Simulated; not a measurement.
Task: No XXIV, 79 electrons, occupied as [Xe] 4f14 5d10 6p1 (not the ground configuration). Method: scalar-relativistic Kohn-Sham, PBE, spin-polarised, spherical densities, finite nucleus; open shells are filled with parallel spins first (spin-orbit coupling, left out, can overturn this in heavy ions); Fermi nuclear charge, rms radius 5.9 fm (estimated from 0.836 A^(1/3) + 0.57 fm); computed with a radial shooting solver on a logarithmic mesh with Libxc functionals. Some entries of the table are withheld. Estimate them.

orbital  occ.  eigenvalue (eV)  <r^2> (bohr^2)  <r> (bohr)
1s up       1        -150510.8       0.0001927     0.01161
1s down     1        -150510.7       0.0001927     0.01161
2s up       1        -29787.19        0.002838     0.04870
2s down     1        -29787.12        0.002838     0.04870
2p up       3        -23830.63        0.002707     0.04692
2p down     3        -23830.53        0.002707     0.04692
3s up       1        -8184.675         0.01824      0.1261
3s down     1        -8184.590         0.01824      0.1261
3p up       3        -6568.330         0.02050      0.1328
3p down     3        -6568.239         0.02050      0.1328
3d up       5        -5384.988         0.01725      0.1216
3d down     5        -5384.901         0.01725      0.1216
4s up       1        -2612.806         0.08204      0.2697
4s down     1        -2612.678         0.08204      0.2697
4p up       3        -2085.285         0.09872      0.2950
4p down     3        -2085.151         0.09872      0.2950
4d up       5        -1633.368          0.1062      0.3041
4d down     5        -1633.223          0.1062      0.3041
4f up       7        -1184.662         0.09842      0.2917
4f down     7        -1184.518         0.09840      0.2917
5s up       1        -1015.265          0.3174      0.5335
5s down     1        -1014.911          0.3173      0.5334
5p up       3        -836.6970          0.3968      0.5958
5p down     3        -836.2754          0.3963      0.5955
5d up       5        -669.0415          0.4840      0.6561
5d down     5        -668.4586          0.4828      0.6553
6s up       0              (1)           1.019      0.9590
6s down     0              (2)           1.016      0.9577
5f up       0        -504.3502          0.6064      0.7310
5f down     0        -503.4945          0.6036      0.7293
6p up       1        -447.0836           1.260       1.066
6p down     0        -445.0935           1.256       1.064

Result: 
(1) 6s up eigenvalue (eV): -517.0788
(2) 6s down eigenvalue (eV): -515.2897

Timing: the calculation behind this needed 0.4 s of wall time on one thread (processor not recorded).
